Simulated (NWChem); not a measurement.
```json
[
 {"": "A", "SMILES": "O[SeH]", "formula": "H2SeO", "geometry optimised at": "PBE0/def2-SVP"},
 {"": "B", "SMILES": "[OH][Be][F]", "formula": "BeHOF", "geometry optimised at": "PBE-D3(BJ)/def2-SVP"},
 {"": "C", "SMILES": "O[SiH]", "formula": "SiH2O, singlet", "geometry optimised at": "PBE-D3(BJ)/def2-SVP"},
 {"": "D", "SMILES": "BrCl", "formula": "BrCl", "geometry optimised at": "PBE0/def2-SVP"}
]
```

### Question
Rank by lowest singlet excitation energy, lowest first, as NWChem gives it at PBE/def2-SVPD, TDA. Flexible species stand in one conformer each, which need not be the lowest.

### Answer
D (2.86 eV), C (3.28 eV), A (3.67 eV), B (6.89 eV)
